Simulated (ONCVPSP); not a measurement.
**PBEsol ONCV dataset for hydrogen, scalar-relativistic all-electron reference.**

```
Element                 : H
Generator               : ONCVPSP 4.0.1
Type                    : optimised norm-conserving Vanderbilt (ONCV)
Functional              : PBEsol
Relativity              : scalar-relativistic
Frozen core             : none
Valence charge          : 1
Reference configuration : 1s0.5 (charge +0.5)
Partial waves           : 1s: rc 0.75 bohr, ncon 4, nbas 8, qcut 8.7 1/bohr, 2 projectors, debl 3.3 Ha
Local potential         : polynomial inside 0.50 bohr (lpopt 5, dvloc0 6 Ha)
Core correction         : none
```

Q: Estimate the cutoffs (Ha) at which the residual kinetic energy of the hardest occupied pseudo-wave falls to 1 and 0.1 mHa per electron.

A: 26 Ha and 41 Ha.

Q: Does the potential have ghost states?

A: No bound ghost flagged; no localised positive-energy state flagged.

Run time: the ONCVPSP run behind this took 1.3 s on one thread (processor not recorded).
